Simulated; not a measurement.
Values are calculated unless marked as measured or tabulated.
Isoelectronic series with 22 electrons, all held in the configuration [Ar] 3d2 4s2, which need not be the ground one along the series. Level of theory: Dirac Kohn-Sham, PBE, spin-unpolarised, spherical densities, point nucleus; open shells fill j = l - 1/2 first (a radial shooting solver on a logarithmic mesh with Libxc functionals). Total energies (hartree) and mean radii <r> (bohr) (* marks an orbital that is empty in some or all of the ions):

Ti: E (hartree) -853.57505; 3d5/2* 1.621; 3d3/2 1.615; 4s1/2 3.515
Zn8+: E (hartree) -1766.97516; 3d5/2* 0.6159; 3d3/2 0.6138; 4s1/2 1.420
Sr16+: E (hartree) -3034.42080; 3d5/2* 0.4105; 3d3/2 0.4083; 4s1/2 0.9359
Pd24+: E (hartree) -4667.72395; 3d5/2* 0.3103; 3d3/2 0.3077; 4s1/2 0.7001
Xe32+: E (hartree) -6683.91845; 3d5/2* 0.2498; 3d3/2 0.2470; 4s1/2 0.5579
Sm40+: E (hartree) -9105.9003; 3d5/2* 0.2092; 3d3/2 0.2060; 4s1/2 0.4618
Yb48+: E (hartree) -11964.1416; 3d5/2* 0.1799; 3d3/2 0.1763; 4s1/2 0.3919
Pt56+: E (hartree) -15299.4897; 3d5/2* 0.1578; 3d3/2 0.1538; 4s1/2 0.3385
Rn64+: E (hartree) -19167.7842; 3d5/2* 0.1404; 3d3/2 0.1361; 4s1/2 0.2959
Pu72+: E (hartree) -23647.8890; 3d5/2* 0.1264; 3d3/2 0.1217; 4s1/2 0.2609
No80+: E (hartree) -28856.8143; 3d5/2* 0.1149; 3d3/2 0.1098; 4s1/2 0.2312
Ds88+: E (hartree) -34981.5397; 3d5/2* 0.1053; 3d3/2 0.09971; 4s1/2 0.2052
Og96+: E (hartree) -42358.0565; 3d5/2* 0.09708; 3d3/2 0.09110; 4s1/2 0.1817

3d5/2 drops below 4s1/2 between Ti and Zn8+. 3d3/2 drops below 4s1/2 between Ti and Zn8+.

Timing: 13 timed runs behind this took 0.07 to 0.09 s of wall time each (median 0.07 s), on one thread (processor not recorded).
